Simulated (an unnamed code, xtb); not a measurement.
One start relaxed at several levels (xtb for GFN2-xTB, else the unnamed code in def2-TZVP; the unnamed code runs restricted): GeH3(tBu) (intended: SMILES C[C](C)(C)[GeH3]), every atom displaced at random, sigma 0.10 A.

```xyz
17

Ge    -1.3711     0.9083     0.0125
C      0.0978    -0.0800    -0.2654
C      1.1161     0.4861     0.9128
C      0.6677    -0.1664    -1.4849
C     -0.1605    -1.3978     0.4596
H     -1.3782     2.2454    -0.0761
H     -2.6414     0.4951    -0.7173
H     -2.3215     0.9789     1.3923
H      1.9670    -0.0722     0.8097
H      1.4266     1.8041     0.6414
H      0.7531     0.5935     2.0067
H      0.9205     0.8236    -1.7818
H      0.0093    -0.4636    -2.2802
H      1.5737    -0.6882    -1.5075
H     -1.1234    -1.9844    -0.1200
H     -0.5701    -1.4868     1.5361
H      1.0342    -1.9955     0.4620
```
Charge 0, spin multiplicity 1.

Bonds are judged by distance (1.2 times the sum of covalent radii, 1.32 for bridging hydrogen, 1.5 where pieces are held stiffly; atoms across a flat four-ring of two O, N, S or halogen bridges, and doubly bridged s-block atoms, are not joined).

| level | first stationary point | lowering from it (kcal/mol) | final structure | point group | C–C bonds (Å) | C–Ge bonds (Å) | C–H bonds (Å) | lowest mode (cm⁻¹) | rough cost (core-s, shared machine) |
|---|---|---|---|---|---|---|---|---|---|
| GFN2-xTB | minimum | 0.0 | same bonds | C3v | 1.525 | 2.005 | 1.090 | 102 | - |
| PBE | minimum | 0.0 | same bonds | C3v | 1.535 | 2.001 | 1.101 to 1.105 | 117 | 800 |
| PBE0 | minimum | 0.0 | same bonds | C3v | 1.525 | 1.982 | 1.094 to 1.097 | 124 | 2000 |

The multiplicity was held at 1; other spin states were not compared, but this saturated closed-shell molecule has a singlet ground state.
